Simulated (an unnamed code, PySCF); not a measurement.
Gas-phase reaction 5 R1 + R2 → 3 P1 + P2 + 2 P3, each structure at its B3LYP-D3(BJ)/def2-TZVP stationary point, reached from a drawn start (curvature not checked).
R1: H2 (SMILES [H][H]), charge 0, multiplicity 1.
P1, HCl (SMILES Cl) (charge 0, multiplicity 1):
```json
[
 {"atom": "Cl", "x (Å)": "0.0000", "y (Å)": "0.0000", "z (Å)": "0.6410"},
 {"atom": "H", "x (Å)": "0.0000", "y (Å)": "0.0000", "z (Å)": "-0.6410"}
]
```
P2: NH3 (SMILES N), charge 0, multiplicity 1.
P3: SiH4 (SMILES [SiH4]), charge 0, multiplicity 1.
R2: Cl3H4NSi2 (SMILES [SiH3]N[Si](Cl)(Cl)Cl), charge 0, multiplicity 1.

P less R. No zero-point or thermal terms. One arrangement of each flexible species, with no search for the lowest.

Frozen-core correlation throughout. CBS(a, b) extrapolates the correlation energy as X⁻³ and adds the Hartree–Fock energy of set b.

The values were computed with the unnamed code with Gaussian orbitals; PySCF for the D3/D4 terms. All values are computed, each at the level named.

### Question
Predict the reaction energy from CAM-B3LYP/def2-TZVPP.

### Answer
262 kJ/mol

### Question
What is the computed reaction energy (MP2/CBS(cc-pV(T+d)Z, cc-pV(Q+d)Z) + ΔCCSD(T)/cc-pV(T+d)Z)?

### Answer
310 kJ/mol

### Question
Estimate the reaction energy that BLYP-D3(BJ)/def2-TZVPP returns for this input.

### Answer
308 kJ/mol
